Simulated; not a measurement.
An input meant for GeO2 (charge 0, singlet).

```yaml
crystal:
  periodic: [false, false, false]
  atoms:
    - {symbol: Ge, position_ang: [0.000097, -0.000416, -0.000733]}
    - {symbol: O, position_ang: [-1.411130, -0.745438, 0.232532]}
    - {symbol: O, position_ang: [1.411034, 0.745843, -0.231799]}
basis:
  gaussian: {orbitals: "6-31G*"}
hamiltonian: {xc: {name: HF}}
correlation: {method: mp2, frozen_orbitals: {Ge: 9}}
scf: {lower_state_search: light}
output: {forces: true}
```

```sh
$ dft run in.yaml --threads 4 --pin off --events-out ev --progress --plain --max-ram 3916MiB
```

It prints (some lines left out):

```
Functional definition: HF
Error: "frozen_orbitals" has no count for O
```

In this input frozen orbitals are typed for one element alone, and the program wants a count for each (the count typed has to fit that element's core, too). The input was rejected before any iteration.

Timing: the calculation behind this (3 atoms in its input) lasted 0.05 s of wall time on 4 threads of Arm Neoverse V2. The host was shared with other jobs. The program was a development build.
